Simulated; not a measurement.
Isolated molecules relaxed with PBE0-D4/def2-TZVP; ΔE leaves out vibrations. CCSD(T)/CBS adds triple-zeta CCSD(T) − MP2 to the extrapolated MP2 energy (def2 sets, frozen cores). For Br, Ga outer-core shells are correlated without core-valence functions, which leaves a few kJ/mol of doubt a bond. Scalar relativity is left out up to krypton. Each species was taken in one conformer, which may not be the lowest.

`[CH3][Ga]([SiH3])[SH]` + HBr → `[SiH3]Br` + `[CH3][GaH][SH]`  (cleavage of the Si–Ga bond)

| species | SCS-MP2/def2-TZVPP energy (Eh) |
| --- | --- |
| `[CH3][Ga]([SiH3])[SH]` | -2652.44961 |
| HBr | -2573.27456 |
| `[SiH3]Br` | -2863.54771 |
| `[CH3][GaH][SH]` | -2362.20477 |

(1) Work out ΔE.

Largest T1 diagnostic among the species: 0.013.

## Answers

(1) ΔE = (-2863.54771) + (-2362.20477) − (-2652.44961) − (-2573.27456) = -0.02831 Eh = -17.8 kcal/mol. CCSD(T)/CBS gives -16.6 kcal/mol.

From PBE to PBE0 (25 % exact exchange), in def2-TZVPP and without D4, ΔE moves by −1.6 kcal/mol. The D4 term adds +1.1 kcal/mol with B3LYP and +0.7 kcal/mol with PBE0; it sums over pairs of atoms, weighted by their polarisabilities, and B3LYP, whose exchange is more repulsive, gets the larger term.

B3LYP here is the variant with VWN-RPA as its local correlation; programs differ in this.

Wall-clock times of runs on species here (2 to 11 atoms): PBE0-D4/def2-TZVPP single point (4 runs), 0.5 to 3.9 s each; CCSD(T)/def2-TZVPP single point (4 runs), 0.89 s to 2.3 min each. They ran on 2 to 4 threads of various AMD EPYC and Arm Neoverse processors (where recorded). Some hosts were shared with other jobs. The program was a development build.
